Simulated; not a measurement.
C17H28O. The state is a triplet with charge 0. Geometry PBE-D4/def2-SVP; atoms count from 1.

```xyz
46

C    -2.7333    0.1018   -0.5706
C    -2.4726    2.5747   -0.1911
C    -1.1310    1.4023   -1.9657
O    -0.3329   -0.1572   -0.2802
C     0.0204    2.2308    0.1334
C     1.9071   -3.3243   -1.2337
C     3.0604   -1.0872   -0.6027
C    -1.5811    0.9333    1.5255
C     0.8792    0.8958    2.1014
C     1.0115   -2.8894    1.1429
C    -2.4975    1.4610   -1.2567
C    -1.5879   -0.1468    0.4225
C     0.7022   -3.3104   -0.2520
C    -1.3576    2.2996    0.8342
C    -0.0510    1.1010   -0.9158
C     1.1537    2.0164    1.1560
C     2.4071   -1.9459   -1.6878
C    -0.5086    0.6745    2.6017
H    -3.7068    0.0893   -0.0360
H    -2.7547   -0.7159   -1.3208
H    -3.4553    2.6306    0.3255
H    -2.3060    3.5617   -0.6747
H    -1.1256    0.6049   -2.7379
H    -0.9057    2.3627   -2.4762
H     2.3316   -0.7978    0.1798
H     0.2042    3.1834   -0.4105
H     1.6030   -3.9014   -2.1347
H     2.7468   -3.8952   -0.7755
H     3.4836   -0.1543   -1.0314
H     3.8918   -1.6295   -0.1048
H    -2.5826    0.9254    2.0091
H     1.7210    0.3783    2.5872
H     0.7792   -1.8740    1.4966
H     1.6159   -3.5399    1.7974
H    -3.3025    1.6605   -1.9951
H    -1.6659   -1.1575    0.8760
H    -0.0796   -2.6479   -0.6793
H     0.2850   -4.3453   -0.2409
H    -1.3426    3.1049    1.6022
H     0.9403    0.9609   -1.3950
H     2.1207    1.8607    0.6301
H     1.2776    2.9799    1.7198
H     1.5540   -1.3881   -2.1346
H     3.1346   -2.1004   -2.5156
H    -0.6220   -0.3505    3.0178
H    -0.7282    1.3644    3.4606
```

Single mean-field runs in def2-TZVP are fitted with def2-universal-jkfit. In the triplet geometry the species has come apart into loosely held pieces. At PBE0-D4/def2-TZVP a singlet of charge 0 lies 3.35 eV below the triplet, each at its own geometry.

Q: Estimate the Mulliken populations of the heavy atoms from the PBE0/def2-TZVP orbitals of the program.

A: 
```json
{"atom": "C1", "charge (e)": "-0.26", "spin (α − β)": "0.00"}
{"atom": "C2", "charge (e)": "-0.26", "spin (α − β)": "0.00"}
{"atom": "C3", "charge (e)": "-0.25", "spin (α − β)": "0.00"}
{"atom": "O4", "charge (e)": "-0.31", "spin (α − β)": "0.01"}
{"atom": "C5", "charge (e)": "-0.08", "spin (α − β)": "0.02"}
{"atom": "C6", "charge (e)": "-0.19", "spin (α − β)": "0.04"}
{"atom": "C7", "charge (e)": "-0.37", "spin (α − β)": "0.00"}
{"atom": "C8", "charge (e)": "-0.07", "spin (α − β)": "0.02"}
{"atom": "C9", "charge (e)": "-0.28", "spin (α − β)": "0.99"}
{"atom": "C10", "charge (e)": "-0.36", "spin (α − β)": "1.09"}
{"atom": "C11", "charge (e)": "0.07", "spin (α − β)": "0.00"}
{"atom": "C12", "charge (e)": "0.03", "spin (α − β)": "0.00"}
{"atom": "C13", "charge (e)": "-0.12", "spin (α − β)": "-0.09"}
{"atom": "C14", "charge (e)": "0.01", "spin (α − β)": "-0.01"}
{"atom": "C15", "charge (e)": "0.04", "spin (α − β)": "0.00"}
{"atom": "C16", "charge (e)": "-0.14", "spin (α − β)": "-0.08"}
{"atom": "C17", "charge (e)": "-0.17", "spin (α − β)": "0.00"}
{"atom": "C18", "charge (e)": "-0.16", "spin (α − β)": "-0.08"}
```
Mulliken values and Mayer orders depend strongly on the basis.

Q: Where does the spin sit?

A: Summed by element: C 1.90, O 0.01, H 0.09, of 2 unpaired in all. Largest on single atoms: C10 1.09, C9 0.99, C13 -0.09.

Q: And the Mayer bond orders between bonded heavy atoms (over 0.3)?

A: C1–C11 1.01 (1.54 Å); C1–C12 1.03 (1.54 Å); C2–C11 1.03 (1.54 Å); C2–C14 0.98 (1.54 Å); C3–C11 1.01 (1.54 Å); C3–C15 1.02 (1.54 Å); O4–C12 0.95 (1.44 Å); O4–C15 0.96 (1.44 Å); C5–C14 1.00 (1.55 Å); C5–C15 1.01 (1.54 Å); C5–C16 0.99 (1.54 Å); C6–C13 0.98 (1.55 Å); C6–C17 1.02 (1.53 Å); C7–C17 1.02 (1.53 Å); C8–C12 1.00 (1.54 Å); C8–C14 1.00 (1.55 Å); C8–C18 0.98 (1.54 Å); C9–C16 1.06 (1.49 Å); C9–C18 1.06 (1.49 Å); C10–C13 1.05 (1.49 Å).
